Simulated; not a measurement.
The numbers below are computed, except where a source is named.
All-electron atom: Th59+ in [Ar] 3d10 4s2 4p1 (the NIST ground configuration).

Code: a radial shooting solver on a logarithmic mesh with Libxc functionals. Model: scalar-relativistic Kohn-Sham, r2SCAN, spin-polarised, spherical densities, finite nucleus; open shells are filled with parallel spins first (spin-orbit coupling, left out, can overturn this in heavy ions); meta-GGA in the generalised Kohn-Sham scheme; Fermi nuclear charge, rms radius 5.7848 fm.

Energy parts (eV):
total: -640787.44
kinetic: 757886.93
electron-nucleus: -1494998.90
Hartree: 104928.66
exchange-correlation: -8604.13

Orbitals (lengths in bohr, moments of r in powers of bohr; <r^-3> diverges for s and p1/2):
orbital,occ.,eigenvalue (eV),<r^-3>
1s up,1,-113570.9,-
1s down,1,-113568.6,-
2s up,1,-23915.45,-
2s down,1,-23914.87,-
2p up,3,-20594.59,43510
2p down,3,-20593.14,43510
3s up,1,-8435.444,-
3s down,1,-8434.173,-
3p up,3,-7493.593,10970
3p down,3,-7491.977,10970
3d up,5,-6682.457,1249
3d down,5,-6680.726,1249
4s up,1,-4148.502,-
4s down,1,-4136.456,-
4p up,1,-3792.028,3883
4p down,0,-3779.859,3893
4d up,0,-3467.045,443.2
4d down,0,-3455.870,445.6
5s up,0,-2439.740,-
5s down,0,-2414.953,-

The highest occupied level is 4p up at -3792.0 eV. The density falls to 0.001 e/bohr^3 at r = 0.75 bohr. The spin density at the nucleus is -80.77 e/bohr^3 (1s -66.02, 2s 30.49, 3s 48.63, 4s -93.87). Summed over all electrons, <r^2> = 0.7701 bohr^2, which gives a Langevin (diamagnetic) susceptibility term of -0.61 x 10^-6 cm^3/mol. The electron density at the nucleus is 5.737e+06 e/bohr^3 (large components only).

Cost: the run behind this took 0.11 s of wall time on one thread (processor not recorded).
